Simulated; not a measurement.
**Molecular dynamics of CH$_{9}$FOSi**

The input (input.yaml):

```yaml
crystal:
  periodic: [false, false, false]
  atoms:
    - { symbol: Si, position_ang: [-0.945364, -0.550077, -0.472427] }
    - { symbol: C, position_ang: [1.212607, 0.059637, -0.508389] }
    - { symbol: H, position_ang: [-0.376463, -1.703928, -1.251371] }
    - { symbol: H, position_ang: [-1.619883, 0.288547, -1.501832] }
    - { symbol: H, position_ang: [-1.84422, -1.251367, 0.4795] }
    - { symbol: H, position_ang: [-0.435415, 0.501749, 1.563731] }
    - { symbol: O, position_ang: [-1.084716, 0.941676, 0.845472] }
    - { symbol: H, position_ang: [0.809793, -0.301631, 0.679355] }
    - { symbol: F, position_ang: [0.520209, -0.391827, 1.903175] }
    - { symbol: H, position_ang: [0.791886, 0.461154, -1.446605] }
    - { symbol: H, position_ang: [1.893496, -0.752585, -0.797241] }
    - { symbol: H, position_ang: [1.782167, 0.903788, -0.079683] }
    - { symbol: H, position_ang: [-0.704099, 1.794661, 0.586313] }
basis:
  gaussian: { orbitals: def2-SVP }
hamiltonian:
  xc: b3lyp
  dispersion: d4
md:
  timestep: 0.5
  n_steps: 200
  ensemble: nve
  temperature: 100.0
  initial_velocities: maxwell_boltzmann
  seed: 3067
```

Run as:

```bash
$ dft run input.yaml --threads 2 --pin off --max-ram 3072MiB --backend cpu --events-out ev --progress --plain --runs-dir out
```

It starts at the highest image of a converged band. Of that band: Neighbouring images differ by up to 2.0 eV, so the band resolves the path poorly. A vibrational analysis at the climbing image gives one clearly imaginary mode, 1085i cm⁻¹: a first-order saddle point.

Output, in part (step lines, the closing report, with atoms numbered from 0):

```
md step     0: t =     0.00 fs  T =   100.0 K  F+E_penalty+E_count = -13817.60982058 eV  E_kin = 0.142186 eV  conserved = -13817.46763458 eV  (26 SCF iters)
md step     1: t =     0.50 fs  T =    98.0 K  F+E_penalty+E_count = -13817.60692162 eV  E_kin = 0.139328 eV  conserved = -13817.46759388 eV  (27 SCF iters)
md step     2: t =     1.00 fs  T =    92.5 K  F+E_penalty+E_count = -13817.59907052 eV  E_kin = 0.131584 eV  conserved = -13817.46748684 eV  (26 SCF iters)
md step     3: t =     1.50 fs  T =    84.8 K  F+E_penalty+E_count = -13817.58796025 eV  E_kin = 0.120618 eV  conserved = -13817.46734270 eV  (27 SCF iters)
md step     4: t =     2.00 fs  T =    76.4 K  F+E_penalty+E_count = -13817.57586524 eV  E_kin = 0.108666 eV  conserved = -13817.46719899 eV  (27 SCF iters)
md step     5: t =     2.50 fs  T =    68.9 K  F+E_penalty+E_count = -13817.56505916 eV  E_kin = 0.097970 eV  conserved = -13817.46708883 eV  (23 SCF iters)
md step     6: t =     3.00 fs  T =    63.5 K  F+E_penalty+E_count = -13817.55728820 eV  E_kin = 0.090253 eV  conserved = -13817.46703515 eV  (23 SCF iters)
md step     7: t =     3.50 fs  T =    60.7 K  F+E_penalty+E_count = -13817.55341340 eV  E_kin = 0.086369 eV  conserved = -13817.46704398 eV  (22 SCF iters)
[... lines left out ...]
Total energy: -13818.67969594 eV, -507.8271121882 hartree
Atom 0 at    -0.789943    -1.040094    -1.381122 Å, force    -1.225209    -1.041818     0.702793 eV/Å
Atom 1 at     0.779476    -0.127746    -1.091947 Å, force    -0.079011     0.774307    -0.403049 eV/Å
Atom 2 at    -0.658156    -2.232192    -2.286032 Å, force     0.068669     0.150358     0.081684 eV/Å
Atom 3 at    -1.902155    -0.203360    -1.854482 Å, force    -0.086415     0.387456    -0.419125 eV/Å
Atom 4 at    -1.349025    -1.489493    -0.036843 Å, force     0.349339    -0.154421    -0.314386 eV/Å
Atom 5 at    -1.231009     1.472548     2.140111 Å, force    -0.184454     0.465661    -0.532710 eV/Å
Atom 6 at    -1.489030     2.200907     1.529863 Å, force     0.332947    -0.886175     0.491306 eV/Å
Atom 7 at     1.170285    -0.780547     2.088291 Å, force    -0.026366     0.011346     0.196493 eV/Å
Atom 8 at     1.043870    -0.605663     2.992093 Å, force    -0.070775     0.067550    -0.292189 eV/Å
Atom 9 at     1.008891     0.448918    -2.030172 Å, force     0.219439    -0.157778     0.926979 eV/Å
Atom 10 at     1.581820    -0.808931    -0.824468 Å, force     0.518082    -0.254651    -0.104916 eV/Å
Atom 11 at     0.575570     0.512382    -0.213452 Å, force     0.193985     0.384063    -0.354025 eV/Å
Atom 12 at    -1.520754     2.950488     2.134637 Å, force    -0.010229     0.254102     0.021144 eV/Å
Dipole moment:     0.274796     0.079138     0.008884 e Å
```

The steps, from the saved trajectory:

```json
{"time (fs)": "0", "T (K)": "100", "potential energy less start (eV)": "0.000", "conserved less start (meV/atom)": "0.00"}
{"time (fs)": "3", "T (K)": "63", "potential energy less start (eV)": "0.053", "conserved less start (meV/atom)": "0.05"}
{"time (fs)": "6", "T (K)": "69", "potential energy less start (eV)": "0.044", "conserved less start (meV/atom)": "0.02"}
{"time (fs)": "9", "T (K)": "78", "potential energy less start (eV)": "0.031", "conserved less start (meV/atom)": "0.04"}
{"time (fs)": "12", "T (K)": "144", "potential energy less start (eV)": "-0.063", "conserved less start (meV/atom)": "0.03"}
{"time (fs)": "15", "T (K)": "218", "potential energy less start (eV)": "-0.168", "conserved less start (meV/atom)": "-0.03"}
{"time (fs)": "18", "T (K)": "306", "potential energy less start (eV)": "-0.293", "conserved less start (meV/atom)": "-0.02"}
{"time (fs)": "21", "T (K)": "407", "potential energy less start (eV)": "-0.436", "conserved less start (meV/atom)": "0.03"}
{"time (fs)": "24", "T (K)": "562", "potential energy less start (eV)": "-0.658", "conserved less start (meV/atom)": "-0.08"}
{"time (fs)": "27", "T (K)": "599", "potential energy less start (eV)": "-0.708", "conserved less start (meV/atom)": "0.09"}
{"time (fs)": "30", "T (K)": "702", "potential energy less start (eV)": "-0.855", "conserved less start (meV/atom)": "0.03"}
{"time (fs)": "33", "T (K)": "828", "potential energy less start (eV)": "-1.036", "conserved less start (meV/atom)": "-0.14"}
{"time (fs)": "36", "T (K)": "816", "potential energy less start (eV)": "-1.017", "conserved less start (meV/atom)": "0.04"}
{"time (fs)": "39", "T (K)": "815", "potential energy less start (eV)": "-1.016", "conserved less start (meV/atom)": "0.06"}
{"time (fs)": "42", "T (K)": "898", "potential energy less start (eV)": "-1.137", "conserved less start (meV/atom)": "-0.19"}
{"time (fs)": "45", "T (K)": "915", "potential energy less start (eV)": "-1.161", "conserved less start (meV/atom)": "-0.13"}
{"time (fs)": "48", "T (K)": "896", "potential energy less start (eV)": "-1.130", "conserved less start (meV/atom)": "0.10"}
{"time (fs)": "51", "T (K)": "1004", "potential energy less start (eV)": "-1.287", "conserved less start (meV/atom)": "-0.16"}
{"time (fs)": "54", "T (K)": "1077", "potential energy less start (eV)": "-1.392", "conserved less start (meV/atom)": "-0.22"}
{"time (fs)": "57", "T (K)": "1018", "potential energy less start (eV)": "-1.304", "conserved less start (meV/atom)": "0.08"}
{"time (fs)": "60", "T (K)": "1018", "potential energy less start (eV)": "-1.305", "conserved less start (meV/atom)": "0.03"}
{"time (fs)": "63", "T (K)": "990", "potential energy less start (eV)": "-1.267", "conserved less start (meV/atom)": "-0.10"}
{"time (fs)": "66", "T (K)": "921", "potential energy less start (eV)": "-1.168", "conserved less start (meV/atom)": "-0.01"}
{"time (fs)": "69", "T (K)": "864", "potential energy less start (eV)": "-1.085", "conserved less start (meV/atom)": "0.15"}
{"time (fs)": "72", "T (K)": "879", "potential energy less start (eV)": "-1.107", "conserved less start (meV/atom)": "0.02"}
{"time (fs)": "75", "T (K)": "933", "potential energy less start (eV)": "-1.187", "conserved less start (meV/atom)": "-0.15"}
{"time (fs)": "78", "T (K)": "917", "potential energy less start (eV)": "-1.163", "conserved less start (meV/atom)": "-0.05"}
{"time (fs)": "81", "T (K)": "905", "potential energy less start (eV)": "-1.144", "conserved less start (meV/atom)": "0.06"}
{"time (fs)": "84", "T (K)": "922", "potential energy less start (eV)": "-1.172", "conserved less start (meV/atom)": "-0.17"}
{"time (fs)": "87", "T (K)": "878", "potential energy less start (eV)": "-1.109", "conserved less start (meV/atom)": "-0.20"}
{"time (fs)": "90", "T (K)": "769", "potential energy less start (eV)": "-0.950", "conserved less start (meV/atom)": "0.07"}
{"time (fs)": "93", "T (K)": "763", "potential energy less start (eV)": "-0.942", "conserved less start (meV/atom)": "0.03"}
{"time (fs)": "96", "T (K)": "822", "potential energy less start (eV)": "-1.029", "conserved less start (meV/atom)": "-0.13"}
{"time (fs)": "99", "T (K)": "809", "potential energy less start (eV)": "-1.009", "conserved less start (meV/atom)": "-0.02"}
```

The run went to its last step. The conserved energy stayed within 0.23 meV per atom of its start (net change -0.18 meV per atom), so the integration is sound. The kinetic energy rose, since the run started high on the potential surface and went downhill. It ends in pieces (CH6Si + FH + H2O), so much of that is their flight and rotation, not heat. A run of 0.1 ps of so small a system gives no equilibrium averages. The orbitals stay closed-shell, which can raise the energy where a bond breaks towards radicals; this wasn't checked here.

Between its relaxed ends the band would form Si1–O7, C2–H8, H6–F9 and break Si1–C2, H6–O7, H8–F9. These pairs go: Si1–O7 2.00 → 4.41 Å, C2–H8 1.31 → 3.27 Å, H6–F9 1.35 → 3.20 Å, Si1–C2 2.24 → 1.84 Å, H6–O7 1.06 → 0.98 Å, H8–F9 1.26 → 0.93 Å. In the last frame they stand as before the step (other bonds may differ from the relaxed reactants and products). It ends as CH6Si + FH + H2O. Pairs count as bonded within 1.25 times the sum of covalent radii (0.12 Å more for H–H).

Last frame:

```xyz
13
Properties=species:S:1:pos:R:3
Si -0.790 -1.040 -1.381
C 0.779 -0.128 -1.092
H -0.658 -2.232 -2.286
H -1.902 -0.203 -1.855
H -1.349 -1.490 -0.037
H -1.231 1.472 2.140
O -1.489 2.201 1.530
H 1.170 -0.780 2.088
F 1.044 -0.606 2.992
H 1.009 0.449 -2.030
H 1.582 -0.809 -0.825
H 0.576 0.512 -0.213
H -1.521 2.950 2.135
```

The run took 7.3 min on 2 threads of Arm Neoverse V1, on a shared host, peak memory 0.22 GiB.
